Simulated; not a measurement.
```yaml
crystal:
  periodic: [false, false, false]
  atoms:
    - {symbol: Te, position_ang: [-0.471884, -0.322620, -0.004898]}
    - {symbol: Cl, position_ang: [-0.551716, -0.418964, 2.466351]}
    - {symbol: Cl, position_ang: [-0.556003, -0.338245, -2.477844]}
    - {symbol: Cl, position_ang: [1.820817, -0.967860, -0.017020]}
    - {symbol: Cl, position_ang: [-0.241214, 2.047689, 0.033411]}
basis:
  gaussian: {orbitals: def2-SVPD}
hamiltonian: {xc: {name: HF}}
correlation: {method: mp2, frozen_orbitals: {Te: 9}}
scf: {omitted_lower_state_checks: [starts]}
```

```sh
$ dft run in.yaml --threads 4 --pin off --events-out ev --progress --plain --max-ram 3916MiB
```

Output, abridged:

```
Functional definition: HF
Error: "frozen_orbitals" has no count for Cl
```

Q: What is wrong with this run?

A: Frozen orbitals are typed for one element alone, and the program wants a count for each (the count typed has to fit that element's core, too). The input was rejected before any iteration.

Time and hardware: the run behind this (5 atoms in its input) lasted 0.05 s of wall time on 4 threads of Arm Neoverse V2. The host was shared with other jobs. The program was a development build.
